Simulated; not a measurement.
Program: an electronic-structure code. Geometries: PBE0-D4/def2-TZVP. ΔE: electronic, gas phase. CCSD(T)/CBS is the MP2 limit (def2-TZVPP, def2-QZVPP) plus CCSD(T) − MP2 in def2-TZVPP, frozen cores. This one scheme is used for every species. Functionals use def2-TZVPP. B3LYP here is the variant with VWN-RPA as its local correlation; programs differ in this. def2 core potentials past Kr. For I outer-core shells are correlated without core-valence functions, which leaves a few kJ/mol of doubt a bond.

Reaction (hydrogenolysis of a C–Si bond): `[SiH3][C@H]1O[C@@H]1I` + H₂ → `IC1CO1` + SiH₄

CCSD(T)/CBS gives -0.29 eV.

Task: Another level gave -0.33 eV. Which?
A. PBE0-D4/def2-TZVPP
B. PBE0/def2-TZVPP
C. HF/def2-TZVPP
D. B3LYP/def2-TZVPP

Result: A. PBE0-D4 -0.33, PBE0 -0.39, HF/def2-TZVPP -0.61, B3LYP -0.44 eV.

Largest T1 diagnostic among the species: 0.012.

In def2-TZVPP, CCSD(T) changes the Hartree–Fock value by +0.28 eV (the triples alone add +0.06 eV) and MP2 changes it by +0.35 eV. From PBE to PBE0 (25 % exact exchange), in def2-TZVPP and without D4, ΔE moves by −0.05 eV.

CCSD(T)/CBS has its own doubt, a few kJ/mol and more with outer-core shells, so smaller differences from it don't rank the levels.

Wall times of runs on species here (2 to 10 atoms): PBE0-D4/def2-TZVPP single point (4 runs), 0.05 to 3.6 s each; CCSD(T)/def2-TZVPP single point (4 runs), 0.1 s to 4.6 min each. They ran on 2 to 4 threads of Arm Neoverse V1 (where recorded). Some hosts were shared, and the program was a development build.
